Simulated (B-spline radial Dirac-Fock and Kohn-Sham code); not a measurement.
**K-line shifts caused by a second vacancy in Fr⁶⁺**

System: Fr⁶⁺, 1s2 2s2 2p6 3s2 3p6 3d10 4s2 4p6 4d10 4f14 5s2 5p6 5d10 6s2 6p1.

The computed values come from a radial finite-basis atomic code: relaxed Dirac-Fock hole states (ΔSCF) with Breit and QED corrections and a finite nucleus. Each two-hole energy is an average over J within one jj subconfiguration, not an observable level; in light atoms, where LS coupling holds, the j-resolved values are not observed lines, and for a K spectator the Kα1 hypersatellite is nearly forbidden. Electron correlation is not included.

Lines without a spectator: Kα2 (K-L2) 83224.5 eV, Kα1 (K-L3) 86099.8 eV, Kβ3 (K-M2) 96803.4 eV, Kβ1 (K-M3) 97462.0 eV. Shifts in eV with one spectator hole (a dash: not computed, or left out as unreliable):

```
spectator hole      Kα2      Kα1      Kβ3      Kβ1
        K (1s)  +1270.7  +1409.8  +1657.9  +1691.2
    L2 (2p1/2)   +174.1   +247.0        –   +438.2
    L3 (2p3/2)   +107.8   +127.4   +289.7        –
    M2 (3p1/2)        –    +41.6    +73.0    +87.3
    M3 (3p3/2)   +17.76        –    +54.0    +56.3
    M4 (3d3/2)    +5.40    +2.49        –        –
    M5 (3d5/2)    -0.82    +4.40        –        –
```

Run: 58 s of CPU time on 1 thread of Neoverse-V1 (shared host), peak memory 0.60 GiB.
